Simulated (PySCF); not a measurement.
Fine-structure interval of At by level of theory

At [Xe] 4f14 5d10 6s2 6p5 [6p1/2^2 6p3/2^3, M_J = 3/2] → At [Xe] 4f14 5d10 6s2 6p5 [6p1/2^1 6p3/2^4, M_J = 1/2], as a difference of total energies. All numbers are calculated (PySCF 2.14, the two-component X2C-1e Hamiltonian, in x2c-SVPall-2c). Correlated levels: [Kr] 4d10 4f14 frozen; the 22 highest virtual spinors dropped. "Screened" scales the spin-orbit matrix elements by Boettger's factors to mimic the two-electron term; Breit and QED terms are absent.

| method | fine-structure interval (cm⁻¹) |
| --- | --- |
| GHF (screened spin-orbit) | 24047 |
| GMP2 (screened spin-orbit) | 23039 |
| GHF (bare spin-orbit) | 24725 |
